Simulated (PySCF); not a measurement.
# Telling settings apart by their effects on PBE0/6-31G* results

Settings: PySCF, density fitting, no solvent, no relativity; the PBE0-D3(BJ)/def2-SVP geometry of a molecule is the same in every run. Shieldings use GIAOs. All basis functions are spherical. Starting from PBE0/6-31G*, one thing was changed at a time: the basis to def2-SVP, the basis to IGLO-III, the basis to STO-3G.

Changes against PBE0/6-31G* in 5 molecules:

| molecule | changed to | HOMO energy (eV) | mean 1H shielding (ppm) | mean 13C shielding (ppm) |
| --- | --- | --- | --- | --- |
| CCC#CB(Cl)Cl | def2-SVP | -0.08 | -0.51 | -1.5 |
| CCC#CB(Cl)Cl | IGLO-III | -0.13 | -0.67 | -17.3 |
| CCC#CB(Cl)Cl | STO-3G | +1.31 | +0.82 | +41.8 |
| FCOB(F)B(F)F | def2-SVP | -0.29 | -0.17 | -0.3 |
| FCOB(F)B(F)F | IGLO-III | -0.48 | -0.50 | -18.3 |
| FCOB(F)B(F)F | STO-3G | +4.44 | +2.96 | +57.9 |
| CC#CCB(Cl)Cl | def2-SVP | -0.13 | -0.65 | -1.9 |
| CC#CCB(Cl)Cl | IGLO-III | -0.23 | -0.91 | -16.3 |
| CC#CCB(Cl)Cl | STO-3G | +1.46 | +0.86 | +40.6 |
| C#CC(=C=O)B(Cl)Cl | def2-SVP | -0.11 | -0.52 | -2.9 |
| C#CC(=C=O)B(Cl)Cl | IGLO-III | -0.22 | -0.76 | -21.6 |
| C#CC(=C=O)B(Cl)Cl | STO-3G | +1.82 | -0.08 | +46.5 |
| ClB/C=C1/C[C@@H]1Cl | def2-SVP | +0.02 | -0.52 | -2.1 |
| ClB/C=C1/C[C@@H]1Cl | IGLO-III | -0.08 | -0.72 | -19.1 |
| ClB/C=C1/C[C@@H]1Cl | STO-3G | +1.42 | +0.65 | +47.3 |

For `B[C@H]1CC(Cl)=C1Cl` the PBE0/6-31G* run gave HOMO energy -6.78 eV, mean 1H shielding 27.29 ppm, mean 13C shielding 110.3 ppm. The changed runs lost their labels:

```
run  HOMO energy (eV)  mean 1H shielding (ppm)  mean 13C shielding (ppm)
  A             -5.36                    28.18                     156.8
  B             -6.78                    26.78                     108.0
  C             -6.84                    26.63                      90.5
```

**Question.** Which run belongs to which change?

**Answer.** A: STO-3G; B: def2-SVP; C: IGLO-III.

```csv
run,"change of HOMO energy (eV), here / mean of the others","change of mean 1H shielding (ppm), here / mean of the others","change of mean 13C shielding (ppm), here / mean of the others",next best match
A,+1.42 / +2.09,+0.89 / +1.04,+46.5 / +46.8,def2-SVP
B,0.00 / -0.12,-0.51 / -0.47,-2.3 / -1.7,IGLO-III
C,-0.06 / -0.23,-0.66 / -0.71,-19.8 / -18.5,def2-SVP
```

Each run is given to the change whose mean effect on the other molecules lies nearest, every quantity measured in units of its scatter between molecules.

**Question.** Would one quantity have been enough? Give each run to the change with the nearest mean effect on that quantity alone.

**Answer.** mean 1H shielding: 3 of 3 runs rightly; mean 13C shielding: 3 of 3 runs rightly; HOMO energy: 2 of 3 runs rightly.

Only sets that this rule tells apart clearly are shown.

Wall times with 9 to 12 atoms in the input: PBE0/STO-3G NMR shielding (6 runs), 3 to 6.2 s each; PBE0/6-31G* NMR shielding (6 runs), 8.6 to 17 s each; PBE0/def2-SVP NMR shielding (6 runs), 8.2 to 18 s each; PBE0/IGLO-III NMR shielding (6 runs), 35 to 71 s each. They ran on one thread of various Arm Neoverse and Intel Xeon processors. This isn't a like-for-like benchmark. The hosts were shared, so the times are rough.
